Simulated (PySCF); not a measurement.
A database entry of computed molecular properties. Lists by class give the value and the number of equivalent atoms.

```json
{
 "formula": "C7H14O",
 "smiles": "CO[C@@H]1C[C@@H](C)[C@@H]1C",
 "charge": 0,
 "multiplicity": 1,
 "geometry_level": "GFN2-xTB",
 "electronic_structure_code": "PySCF",
 "results": {
  "GFN2-xTB geometry": {
   "point_group": "C1",
   "rotational_constants_GHz": [3.335, 1.438, 1.127]
  },
  "PBE0/pcSseg-1 ground state and GIAO shieldings, non-relativistic": {
   "dipole_D": 1.12,
   "homo_eV": -7.02,
   "lumo_eV": 1.48,
   "shift_vs_computed_TMS_C_by_class_ppm": [
    [75.0, 1],
    [57.0, 1],
    [43.6, 1],
    [34.5, 1],
    [31.5, 1],
    [24.9, 1],
    [16.8, 1]
   ],
   "shift_vs_computed_TMS_H_by_class_ppm": [
    [3.86, 1],
    [3.33, 3],
    [2.18, 1],
    [2.01, 1],
    [1.77, 1],
    [1.59, 1],
    [1.15, 3],
    [1.12, 3]
   ],
   "shielding_other_nuclei_by_class_ppm": [
    ["O", 298.1, 1]
   ]
  }
 }
}
```

With B = h/(8π²I), that is 505.379 GHz u Å² over I, the principal moments of inertia are 151.5, 351.5 and 448.5 u Å² (most abundant isotopes). The dipole equals about 3.7 × 10⁻³⁰ C·m (1 D = 3.33564 × 10⁻³⁰ C·m).

The structure is a single GFN2-xTB conformer in the gas phase; no vibrational or solvent corrections. NMR classes are plain means over equivalent atoms (diastereotopic ones count apart unless rotation or inversion swaps them), as if these changed places fast; in this geometry the members of some classes differ.

Conformer computed: `[CH3:1][O:2][C@@H:3]1[CH2:4][C@@H:5]([CH3:6])[C@@H:7]1[CH3:8]`: C1–O2–C3–C4 -77°.

Run time: the PBE0/pcSseg-1 NMR shielding run behind this (22 atoms in its input) took 36 s (wall time) on one thread (processor not recorded).
